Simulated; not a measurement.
Te, 52 electrons, occupied as [Kr] 4d10 5s2 5p4 (the NIST ground configuration). Method: Dirac Kohn-Sham, exchange-only B88, spin-unpolarised, spherical densities, point nucleus; open shells fill j = l - 1/2 first; computed with a radial shooting solver on a logarithmic mesh with Libxc functionals.

Unscreened Slater integrals over Kohn-Sham orbitals (cm^-1). Large and small components are both included.

F0(5p3/2,5p3/2): 71878
F2(5p3/2,5p3/2): 37479
F0(5p3/2,5p1/2): 73762
G2(5p3/2,5p1/2): 38344
F0(5p3/2,5s1/2): 80808
G1(5p3/2,5s1/2): 50346
F0(5p3/2,4d5/2): 92491
F2(5p3/2,4d5/2): 22665
G1(5p3/2,4d5/2): 6953.1
G3(5p3/2,4d5/2): 6278.8
F0(5p1/2,5p1/2): 75819
F0(5p1/2,5s1/2): 83602
G1(5p1/2,5s1/2): 54302
F0(5p1/2,4d5/2): 96974
G3(5p1/2,4d5/2): 7373.0
F0(5s1/2,5s1/2): 94612
F0(5s1/2,4d5/2): 116760
G2(5s1/2,4d5/2): 14561
F0(4d5/2,4d5/2): 202800
F2(4d5/2,4d5/2): 102160
F4(4d5/2,4d5/2): 67548

Timing: the calculation behind this took 0.19 s (wall time) on one thread (processor not recorded).
